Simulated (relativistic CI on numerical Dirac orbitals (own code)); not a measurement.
## Lv CXIII: computed level list

Computed by Dirac-Coulomb-Breit CI, separate exchange-only KLI orbitals for each configuration, model QED (radiative potential, 1s self-energy scaled to tabulated hydrogen-like ionisation energies up to Z = 110 and extrapolated), unscaled Slater integrals (own radial code, finite nucleus).

Configuration list (outside the closed core 1s2): 2s², 2s2p, 2p², 2p3s, 2s3s, 2p3p, 2s3p, 2s3d, 2s4s, 2s4p, 2s4d, 2s4f, 3s², 3s3p, 3p². Levels of other configurations are missing.

| No. | Configuration | Term | J | E (eV) | % | Next component (%) | Lifetime (s) | jj configuration (%) |
| --- | --- | --- | --- | --- | --- | --- | --- | --- |
| 1 | 2s² | ¹S | 0 | 0.0 | 97 | 2 2p² ³P |  | closed (97) |
| 2 | 2s2p | ³P° | 0 | 216.0 | 100 |  |  | 2s 2p1/2 (100) |
| 3 | 2s2p | ³P° | 1 | 250.6 | 67 | 33 ¹P° | 4.82e-10 | 2s 2p1/2 (100) |
| 4 | 2p² | ³P | 0 | 725.2 | 65 | 32 ¹S | 1.12e-11 | 2p1/2^2 (97) |
| 5 | 2s2p | ³P° | 2 | 14375.4 | 100 |  | 9.03e-14 | 2s 2p3/2 (100) |
| 6 | 2s2p | ¹P° | 1 | 14556.9 | 67 | 33 ³P° | 4.98e-16 | 2s 2p3/2 (100) |
| 7 | 2p² | ³P | 1 | 14751.0 | 100 |  | 6.60e-16 | 2p1/2 2p3/2 (100) |
| 8 | 2p² | ¹D | 2 | 14756.5 | 66 | 34 ³P | 6.78e-16 | 2p1/2 2p3/2 (100) |
| 9 | 2p² | ³P | 2 | 28992.6 | 66 | 34 ¹D | 3.34e-16 | 2p3/2^2 (100) |
| 10 | 2p² | ¹S | 0 | 29125.6 | 67 | 33 ³P | 3.21e-16 | 2p3/2^2 (100) |
| 11 | 2s3s | ³S | 1 | 35252.7 | 100 |  | 2.73e-16 | 2s 3s (100) |
| 12 | 2s3s | ¹S | 0 | 35344.1 | 98 | 1 2p3p ³P | 3.46e-16 | 2s 3s (98) |
| 13 | 2s3p | ³P° | 1 | 35354.1 | 64 | 32 ¹P° | 2.04e-16 | 2s 3p1/2 (96) |
| 14 | 2s3p | ³P° | 0 | 35371.4 | 99 | 1 2p3s ³P° | 1.42e-14 | 2s 3p1/2 (99) |
| 15 | 2p3s | ³P° | 0 | 35524.1 | 99 | 1 2s3p ³P° | 3.52e-16 | 2p1/2 3s (99) |
| 16 | 2p3s | ³P° | 1 | 35528.1 | 64 | 32 ¹P° | 2.95e-16 | 2p1/2 3s (96) |
| 17 | 2p3p | ³D | 1 | 35536.5 | 74 | 22 ¹P | 1.33e-16 | 2p1/2 3p1/2 (100) |
| 18 | 2p3p | ³P | 0 | 35701.0 | 65 | 32 ¹S | 1.24e-16 | 2p1/2 3p1/2 (98) |
| 19 | 2s3p | ³P° | 2 | 39570.9 | 100 |  | 3.24e-15 | 2s 3p3/2 (100) |
| 20 | 2s3p | ¹P° | 1 | 39588.8 | 67 | 33 ³P° | 4.45e-16 | 2s 3p3/2 (100) |
| 21 | 2s3d | ³D | 2 | 39619.1 | 61 | 38 ¹D | 6.98e-17 | 2s 3d3/2 (99) |
| 22 | 2s3d | ³D | 1 | 39621.3 | 100 |  | 7.45e-17 | 2s 3d3/2 (100) |
| 23 | 2p3p | ³D | 2 | 39804.8 | 50 | 33 ¹D | 8.57e-16 | 2p1/2 3p3/2 (99) |
| 24 | 2p3p | ³P | 1 | 39808.9 | 50 | 30 ³S | 6.12e-16 | 2p1/2 3p3/2 (100) |
| 25 | 2s3d | ³D | 3 | 40444.9 | 100 |  | 9.60e-17 | 2s 3d5/2 (100) |
| 26 | 2s3d | ¹D | 2 | 40471.0 | 61 | 38 ³D | 9.32e-17 | 2s 3d5/2 (100) |
| 27 | 2s4s | ³S | 1 | 46862.6 | 100 |  | 4.51e-16 | 2s 4s (100) |
| 28 | 2s4s | ¹S | 0 | 46895.8 | 100 |  | 4.70e-16 | 2s 4s (100) |
| 29 | 2s4p | ³P° | 1 | 46900.7 | 67 | 33 ¹P° | 3.21e-16 | 2s 4p1/2 (100) |
| 30 | 2s4p | ³P° | 0 | 46905.3 | 100 |  | 8.26e-16 | 2s 4p1/2 (100) |
| 31 | 2s4p | ³P° | 2 | 48630.6 | 100 |  | 3.51e-15 | 2s 4p3/2 (100) |
| 32 | 2s4p | ¹P° | 1 | 48635.5 | 67 | 33 ³P° | 6.65e-16 | 2s 4p3/2 (100) |
| 33 | 2s4d | ³D | 2 | 48649.5 | 61 | 39 ¹D | 1.63e-16 | 2s 4d3/2 (100) |
| 34 | 2s4d | ³D | 1 | 48649.7 | 100 |  | 1.65e-16 | 2s 4d3/2 (100) |
| 35 | 2s4d | ³D | 3 | 49003.1 | 100 |  | 2.18e-16 | 2s 4d5/2 (100) |
| 36 | 2s4f | ³F° | 3 | 49012.5 | 57 | 43 ¹F° | 3.89e-16 | 2s 4f5/2 (100) |
| 37 | 2s4d | ¹D | 2 | 49013.3 | 61 | 39 ³D | 2.13e-16 | 2s 4d5/2 (100) |
| 38 | 2s4f | ³F° | 2 | 49015.3 | 100 |  | 3.89e-16 | 2s 4f5/2 (100) |
| 39 | 2s4f | ³F° | 4 | 49175.5 | 100 |  | 4.24e-16 | 2s 4f7/2 (100) |
| 40 | 2s4f | ¹F° | 3 | 49178.4 | 57 | 43 ³F° | 4.25e-16 | 2s 4f7/2 (100) |
| 41 | 2p3s | ³P° | 2 | 49823.1 | 100 |  | 2.76e-16 | 2p3/2 3s (100) |
| 42 | 2p3s | ¹P° | 1 | 49843.9 | 67 | 33 ³P° | 1.81e-16 | 2p3/2 3s (100) |
| 43 | 2p3p | ³D | 2 | 49895.0 | 50 | 33 ¹D | 1.11e-16 | 2p3/2 3p1/2 (100) |
| 44 | 2p3p | ³P | 1 | 49899.4 | 50 | 29 ³S | 1.12e-16 | 2p3/2 3p1/2 (100) |
| 45 | 2p3p | ³D | 3 | 54088.0 | 100 |  | 3.08e-16 | 2p3/2 3p3/2 (100) |
| 46 | 2p3p | ¹P | 1 | 54091.6 | 55 | 37 ³S | 3.05e-16 | 2p3/2 3p3/2 (100) |
| 47 | 2p3p | ³P | 2 | 54150.3 | 66 | 34 ¹D | 3.04e-16 | 2p3/2 3p3/2 (100) |
| 48 | 2p3p | ¹S | 0 | 54208.5 | 67 | 33 ³P | 2.97e-16 | 2p3/2 3p3/2 (100) |

Energies count from the lowest computed level; ° marks odd parity; lifetimes are radiative, by E1, M1, E2, M2 decay to levels of this space only; some are left blank where a channel outside the calculation adds to the decay or the decay crosses a small, uncertain gap. Filled j subshells are mostly left out of the jj labels.

The mean weight of the leading LS term, summed over parents, in these 48 levels is 79 %, and that of the leading jj configuration (from the same eigenvectors) 99 %, so jj coupling describes them better and the LS labels are nominal.

At this charge energies of transitions that change n are usually good to better than 1 %, and those within a shell (Δn = 0) to a few per cent.

LS names give the leading component of a level, which can be under half, so a name can repeat, a term be missing and a line seem to break the LS rules.

The calculation behind this took 0.51 s on one thread (processor not recorded).
